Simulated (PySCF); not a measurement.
# How many f electrons in CmS?

Unrestricted PBE0; Cm ANO-RCC-VDZP, S ANO-RCC-VDZP; spin-free X2C with a Gaussian nucleus (PySCF 2.14). The search starts from ions with several 5f fillings and holds each by maximum overlap.

The lowest solution has 2Ms+1 = 9, about 7.1 5f electrons, near 2.33 Å.

The lowest solution of each spin and filling, followed along the bond (rough minima from three points):

| 2Ms+1 | 5f population | ⟨S²⟩ at the start | R at minimum (Å) | Te (eV) |
| --- | --- | --- | --- | --- |
| 9 | 7.11 | 20.04 | 2.33 | 0.00 |
| 7 | 7.15 | 12.96 | 2.33 | 0.43 |

Solutions at the starting distance of 2.295 Å, counted from the lowest; the search is not exhaustive:

| 2Ms+1 | 5f population | E (eV) | ⟨S²⟩ | ⟨Lz²⟩ | μ (D) |
| --- | --- | --- | --- | --- | --- |
| 9 | 7.11 | 0.00 | 20.04 | 0.0 | -6.57 |
| 7 | 7.15 | 0.43 | 12.96 | 0.0 | -6.16 |
| 9 | 7.07 | 1.54 | 20.05 | 4.0 | -7.63 |
| 9 | 7.11 | 2.26 | 20.05 | 1.0 | -5.73 |
| 7 | 7.11 | 2.33 | 12.93 | 1.0 | -2.19 |
| 7 | 7.96 | 2.38 | 12.03 | 9.0 | -8.18 |
| 9 | 8.00 | 4.26 | 20.01 | 9.0 | -3.61 |
| 7 | 6.60 | 5.51 | 12.01 | 4.0 | -3.86 |
| 9 | 6.44 | 5.61 | 20.01 | 8.1 | -5.24 |
| 9 | 6.52 | 5.64 | 20.51 | 9.9 | -4.97 |

Partly filled real f orbitals mix terms, so no term symbols are given. A population far from a whole number shows f orbitals mixing with d and ligand orbitals, not a clean configuration. A positive dipole means Cm(−)S(+).

Spin–orbit coupling is left out, which matters for elements this heavy, above all for dissociation energies. Counting both spins, an empty level lies below a filled one in some of these solutions, because spin and occupation are held. The state is the lowest single determinant that the PBE0 search found; with open d or f shells the true ground state can be another one.

Timing: the PySCF run behind this (2 atoms in its input) took 9.4 min of wall time on 2 threads of Intel Xeon Platinum 8259CL (Skylake/Cascade Lake). The host was shared with other jobs, which can slow a run.
